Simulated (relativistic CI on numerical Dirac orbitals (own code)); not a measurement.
## Electric-dipole transitions in Og⁴²⁺

Calculated at this level of theory: Dirac-Coulomb-Breit CI, orbitals from a KLI potential per configuration, a model potential for QED, unscaled Slater integrals (own radial code, finite nucleus).

CI space (outside the closed core [Kr] 4d10 4f14): 5s2 5p6 5d8, 5s2 5p6 5d7 5f, 5s2 5p5 5d9, 5s2 5p6 5d7 5g, 5s2 5p6 5d7 6s, 5s2 5p5 5d8 5f, 5s 5p6 5d9, 5s2 5p6 5d6 5f 6s, 5s2 5p6 5d7 6p, 5s2 5p5 5d8 5g, 5s 5p6 5d8 5f, 5s2 5p6 5d6 6s 6p, 5s2 5p6 5d7 6d, 5s2 5p5 5d8 6s, 5s2 5p6 5d6 5g 6p, 5s2 5p6 5d6 6s2, 5s2 5p6 5d5 5f 6s2, 5s2 5p6 5d5 5g 6s2, 5s2 5p5 5d6 5f 6s2, 5p6 5d10, 5p5 5d10 5f, 5p6 5d9 6s, 5p5 5d10 6s, 5p5 5d9 5f 6s. Double excitations out of closed p, d and f shells are left out; levels of such configurations are missing from the list, as are those of other unlisted configurations, and high levels can miss mixing partners. These lack a partner that the ground configuration has and come out too high: 5s2 5p5 5d8 5g.

```tsv
λ vac (Å)	Lower	Upper	A (s⁻¹)	gf	Branching (%)
29.755	5s2 5p6 5d8 3F_4 [1]	5s2 5p6 5d7 6p 3G°_5 [275]	4.52e+12	6.60e+00	99.2
38.348	5s2 5p6 5d8 3F_3 [4]	5s2 5p6 5d7 5f 3G°_3 [239]	3.86e+12	5.95e+00	33.5
38.386	5s2 5p6 5d8 3F_3 [4]	5s2 5p6 5d7 5f 1G°_4 [238]	3.94e+12	7.84e+00	34.5
38.403	5s2 5p6 5d8 3F_4 [1]	5s2 5p6 5d7 5f 1F°_3 [153]	6.04e+12	9.35e+00	81.9
38.460	5s2 5p6 5d8 1D_2 [2]	5s2 5p6 5d7 5f 1D°_2 [156]	1.18e+13	1.31e+01	99.6
38.496	5s2 5p6 5d8 3F_4 [1]	5s2 5p6 5d7 5f 3D°_3 [151]	3.37e+12	5.24e+00	67.1
38.528	5s2 5p6 5d8 1D_2 [2]	5s2 5p6 5d7 5f 1F°_3 [155]	1.04e+13	1.62e+01	85.2
38.547	5s2 5p6 5d8 3F_4 [1]	5s2 5p6 5d7 5f 3F°_4 [150]	7.60e+12	1.52e+01	94.9
38.550	5s2 5p6 5d8 3P_2 [5]	5s2 5p6 5d7 5f 3D°_2 [240]	6.20e+12	6.91e+00	54.1
38.552	5s2 5p6 5d8 3F_4 [1]	5s2 5p6 5d7 5f 3G°_5 [149]	1.16e+13	2.84e+01	99.8
38.572	5s2 5p6 5d8 1S_0 [3]	5s2 5p6 5d7 5f 1P°_1 [158]	1.18e+13	7.86e+00	96.3
38.589	5s2 5p6 5d8 1D_2 [2]	5s2 5p6 5d7 5f 1P°_1 [154]	1.08e+13	7.25e+00	98.5
38.600	5s2 5p6 5d8 1G_4 [7]	5s2 5p6 5d7 5f 1H°_5 [242]	1.28e+13	3.14e+01	100.0
38.688	5s2 5p6 5d8 3F_4 [1]	5s2 5p6 5d7 5f 3F°_4 [148]	3.48e+12	7.02e+00	80.4
38.756	5s2 5p6 5d8 3P_2 [5]	5s2 5p6 5d7 5f 3G°_3 [239]	7.27e+12	1.15e+01	63.1
38.970	5s2 5p6 5d8 3F_3 [4]	5s2 5p6 5d7 5f 3G°_4 [234]	7.89e+12	1.62e+01	76.4
38.988	5s2 5p6 5d8 3F_2 [8]	5s2 5p6 5d7 5f 3G°_3 [280]	1.21e+13	1.92e+01	100.0
39.014	5s2 5p6 5d8 3F_3 [4]	5s2 5p6 5d7 5f 3D°_2 [232]	5.03e+12	5.74e+00	53.5
39.022	5s2 5p6 5d8 1G_4 [7]	5s2 5p6 5d7 5f 1G°_4 [238]	7.49e+12	1.54e+01	65.5
41.003	5s2 5p6 5d8 3F_2 [8]	5s2 5p6 5d7 5f 3F°_2 [260]	6.01e+12	7.58e+00	99.8
```

Terms are leading LS components. Brackets give the number of a level in order of energy, since labels repeat. The list gives strong lines, with weight on those to low levels, without lines whose two gauges differ by over a factor of 2.5, among the lowest 400 of 8544 levels, so that lines to higher ones, which can be the strongest, are missing. Levels whose partners in the same complex of configurations lie outside the list can be far off, and so can their lines. Rates are taken at the computed energies, electric ones in the length gauge.

At this charge energies of transitions that change n are usually good to better than 1 %, and those within a shell (Δn = 0) to a few per cent.

LS names give the leading component of a level, which can be under half, so a name can repeat, a term be missing and a line seem to break the LS rules.

Timing: the run behind this took 14 s (wall time) on one thread of Arm Neoverse V2. The host was shared with other jobs, which can slow a run.
